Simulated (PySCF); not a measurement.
Cartesian coordinates in Å; atom numbers follow the order of the lines, from 1:
```xyz
12

Si    1.626    0.629   -0.077
C    -0.268    0.811   -0.024
C    -0.920    2.056    0.016
N    -2.242    2.160    0.054
N    -2.963    1.058    0.055
C    -2.329   -0.110    0.016
N    -1.010   -0.296   -0.023
H     1.967   -0.817   -0.111
H     2.208    1.286    1.132
H     2.145    1.328   -1.291
H    -0.368    3.001    0.017
H    -2.968   -0.999    0.017
```

Geometry: PBE0-D3(BJ)/def2-SVP; GIAO absolute shieldings from PySCF 2.14.0 with density-fitted response routines, gas phase, non-relativistic, averaged over equivalent atoms.

At PBE0/def2-SVP (127 basis functions, 12 s wall time on 1 thread of an Arm Neoverse V2, shared host):
```json
{"atoms": "Si1", "σ (ppm)": "474.3"}
{"atoms": "C2", "σ (ppm)": "36.4"}
{"atoms": "C6", "σ (ppm)": "37.9"}
{"atoms": "C3", "σ (ppm)": "38.5"}
{"atoms": "N4", "σ (ppm)": "-191.5"}
{"atoms": "N5", "σ (ppm)": "-150.9"}
{"atoms": "N7", "σ (ppm)": "-59.6"}
{"atoms": "H12", "σ (ppm)": "21.73"}
{"atoms": "H11", "σ (ppm)": "22.00"}
{"atoms": "H8/H9/H10", "σ (ppm)": "26.75"}
```

**Question.** Estimate the result of repeating the calculation with PBE0/aug-cc-pVDZ.

**Answer.** 
```
    atoms  σ at PBE0/aug-cc-pVDZ  change
      Si1                  477.9    +3.6
       C2                   35.1    -1.3
       C6                   36.5    -1.4
       C3                   39.4    +0.9
       N4                 -177.3   +14.2
       N5                 -136.2   +14.7
       N7                  -57.7    +1.9
      H12                  21.26   -0.47
      H11                  21.65   -0.35
H8/H9/H10                  26.73   -0.02
```

The largest change is at N5 (pyridine-type ring nitrogen). Cost: 210 basis functions, 28 s wall time on 1 thread of an Arm Neoverse V2, shared host. The order of the carbon signals is the same at both levels.
